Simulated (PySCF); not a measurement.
3,3-difluoropent-1-en-4-yne (C₅H₄F₂), SMILES C#CC(F)(F)C=C. Heavy atoms are numbered as in [CH:1]#[C:2][C:3]([F:4])([F:5])[CH:6]=[CH2:7]. Hydrogens are named by the atom that carries them.

Geometry: PBE0-D3(BJ)/def2-SVP. The values are those of a single conformer.

The numbers are results of PBE/def2-TZVP (PySCF), not measurements.

Atomic charges (e), one atom of each kind:

| atom | Mulliken | Löwdin | meta-Löwdin | IAO |
|---|---|---|---|---|
| C1 (CH) | -0.06 | -0.05 | -0.16 | -0.19 |
| C2 | -0.18 | -0.06 | -0.06 | -0.05 |
| C3 | 0.37 | -0.55 | ___ | 0.54 |
| F4 | -0.14 | 0.21 | ___ | -0.28 |
| C6 (CH) | -0.21 | -0.16 | -0.13 | -0.17 |
| C7 (CH2) | -0.20 | -0.16 | -0.23 | -0.28 |
| H on C1 | 0.17 | 0.13 | ___ | 0.21 |
| H on C6 | 0.12 | 0.15 | ___ | 0.17 |
| H on C7 | 0.14 | 0.14 | 0.14 | 0.16 |

Fill in the missing entries. (Estimate from the structure and the level; the computed values follow.)


- C3, meta-Löwdin: 0.52
- F4, meta-Löwdin: -0.27
- H on C1, meta-Löwdin: 0.18
- H on C6, meta-Löwdin: 0.14

Give the Mayer and Wiberg (Löwdin basis) orders of the bonds. (Estimate from the structure and the level; the computed values follow.)


| bond | Mayer | Wiberg |
|---|---|---|
| C1–C2 | 2.67 | 2.94 |
| C2–C3 | 1.14 | 1.16 |
| C3–F4 | 1.17 | 1.68 |
| C3–F5 | 1.17 | 1.68 |
| C3–C6 | 1.03 | 1.14 |
| C6–C7 | 1.94 | 2.17 |
